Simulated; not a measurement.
Two structures of C2H5BF2, closed shell, reached by relaxing down either side of one saddle point (PBE0-D4/def2-TZVP). Energies are electronic, without zero-point energy. Computed with an electronic-structure code (basis: def2-TZVPP and def2-QZVPP); correlated methods freeze the cores. Extrapolation: Hartree–Fock as exp(−7.88 √X), correlation as X^−2.97. First:

B1  (-0.126, 1.179, 0.810)
C2  (0.444, -0.188, 0.325)
C3  (-0.238, -0.797, -0.893)
H4  (-1.299, -0.978, -0.706)
F5  (-1.138, 1.786, 0.212)
F6  (0.385, 1.805, 1.859)
H7  (1.517, -0.046, 0.143)
H8  (0.410, -0.876, 1.179)
H9  (0.217, -1.750, -1.170)
H10  (-0.173, -0.134, -1.758)
(Å)

Second:

B1  (-1.228, 1.176, 0.654)
C2  (1.292, -0.520, -0.103)
C3  (0.330, -1.094, -0.811)
H4  (-2.077, 0.651, 0.005)
F5  (-0.564, 2.213, 0.188)
F6  (-0.998, 0.804, 1.896)
H7  (1.881, 0.298, -0.502)
H8  (1.525, -0.843, 0.906)
H9  (-0.258, -1.913, -0.413)
H10  (0.097, -0.771, -1.820)
(Å)

Task: Which bonds change from the first to the second?

Result: C₂H₅BF₂ ([CH3][CH2][B]([F])[F]) → BHF₂ ([F][BH][F]) + C₂H₄ (C=C); bonds formed: B1–H4; bonds broken: B1–C2, C3–H4.

Task: Give the saddle point's structure and its height above each. (Judge from chemistry; the value comes from the calculation.)

Result: The calculation gives: 62.16 kcal/mol above the first and 28.55 kcal/mol above the second (CCSD(T) at an estimated basis limit (MP2 extrapolated from triple and quadruple zeta, plus CCSD(T) − MP2 in triple zeta)).
| atom | x (Å) | y (Å) | z (Å) |
| --- | --- | --- | --- |
| B1 | -0.5192 | 0.6931 | 0.4368 |
| C2 | 0.9938 | -0.2137 | 0.0751 |
| C3 | -0.0639 | -0.7568 | -0.6356 |
| H4 | -1.4394 | 0.1397 | -0.2474 |
| F5 | -0.3518 | 1.9712 | -0.0193 |
| F6 | -0.7998 | 0.5129 | 1.7628 |
| H7 | 1.6649 | 0.4826 | -0.4080 |
| H8 | 1.3102 | -0.6716 | 1.0018 |
| H9 | -0.5725 | -1.6484 | -0.2871 |
| H10 | -0.2224 | -0.5089 | -1.6789 |

T1 diagnostic: at most 0.013.

Labels in which every atom is bracketed show which atoms are joined, not bond orders.

For scale, one of the runs: CCSD(T)/def2-TZVPP, 225 basis functions, launched by `dft run in.yaml --threads 4 --pin off --events-out ev --progress --plain --max-ram 9574MiB`. Time: 76 s of wall clock on 4 CPU threads of an Intel Xeon; the host was shared. Peak host memory: 4 GiB.
